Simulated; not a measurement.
Cf, configuration [Rn] 5f10 7s2. All-electron calculation, scalar-relativistic Kohn-Sham, BP86, spin-polarised, spherical densities, finite nucleus; open shells are filled with parallel spins first (spin-orbit coupling, left out, can overturn this in heavy ions); Fermi nuclear charge, rms radius 5.84 fm (estimated from 0.836 A^(1/3) + 0.57 fm). Program: a radial shooting solver on a logarithmic mesh with Libxc functionals.

Radial electron density D(r) = 4 pi r^2 rho(r):

```
   r/bohr * D(r) (the largest magnitude, 196, reaches the edge; | marks zero)
  0.00218 |                   *
 0.002559 |                       *
 0.003003 |                          *
 0.003524 |                              *
 0.004135 |                                 *
 0.004892 |                                    *
  0.00574 |                                      *
 0.006736 |                                       *
 0.007905 |                                        *
 0.009277 |                                       *
  0.01089 |                                     *
  0.01278 |                                   *
  0.01499 |                                  *
  0.01759 |                                   *
  0.02081 |                                      *
  0.02442 |                                          *
  0.02866 |                                                *
  0.03363 |                                                     *
  0.03947 |                                                      *
  0.04632 |                                                    *
  0.05436 |                                               *
  0.06379 |                                           *
  0.07485 |                                           *
  0.08855 |                                                *
   0.1039 |                                                    *
   0.1219 |                                                   *
   0.1431 |                                           *
   0.1679 |                                   *
   0.1971 |                                 *
   0.2313 |                                     *
   0.2714 |                                       *
   0.3185 |                                 *
   0.3767 |                       *
   0.4421 |                *
   0.5188 |             *
   0.6088 |            *
   0.7145 |           *
   0.8384 |         *
   0.9839 |      *
    1.155 |    *
    1.355 |   *
    1.603 |  *
    1.881 | *
    2.207 |*
     2.59 |*
     3.04 *
    3.567 *
    4.186 *
    4.912 *
    5.765 *
    6.819 *
    8.003 *
    9.391 *
    11.02 *
    12.93 *
```

D(r) has 4 maxima, at r = 0.00753, 0.0385, 0.109, 0.265 bohr, and minima at 0.0156, 0.0680, 0.189 bohr, inside which lie 1.82, 10.73, 30.16 electrons.

The calculation behind this needed 0.38 s on one thread (processor not recorded).
